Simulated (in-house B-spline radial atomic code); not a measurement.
**Ionising At6+ with different functionals**

Computed with a radial B-spline atomic code at the basis-set limit: four-component Dirac-Coulomb Hamiltonian, Fermi nucleus of rms radius 5.53912 fm, spin-restricted, spherical fractional occupations for the functionals. The ionisation energy is the difference of two self-consistent energies, [Xe] 4f14 5d10 6s1 → [Xe] 4f14 5d10, without Breit or QED terms; ε is the level of the shell that loses the electron (mean over j).

Hybrids are left out here: with spherical fractional occupations of an open shell their exact exchange keeps a self-interaction that integer-occupation calculations don't have.

```tsv
method	rung	ΔSCF (eV)	-ε(6s) (eV)
LDA VWN5	LDA	88.28	81.92
relativistic LDA	LDA	88.08	81.73
LDA PW92	LDA	88.27	81.91
LDA exchange-only	LDA	?	?
PBE	GGA	87.72	81.32
PBEsol	GGA	87.70	81.36
BLYP	GGA	?	?
RPBE	GGA	87.52	81.10
PW91	GGA	87.87	81.46
BP86	GGA	87.71	81.44
AM05	GGA	87.68	81.37
OLYP	GGA	87.59	81.09
```

Problem. What does LDA exchange-only give?

Solution. ΔSCF 86.75 eV, and -ε(6s) = 80.38 eV.

Problem. What does BLYP give?

Solution. ΔSCF 87.93 eV, and -ε(6s) = 81.47 eV.

Problem. How do they compare with the NIST value?

Solution. NIST lists 85 eV ± 2 (tabulated theory, ground level to ground level). Errors run from +1.65 to +3.18 eV; all lie within about twice that uncertainty, so the table can't rank the methods.

Cost: 12 timed runs behind this took 1.9 to 2.2 s of wall time each (median 1.9 s), on one thread (processor not recorded).
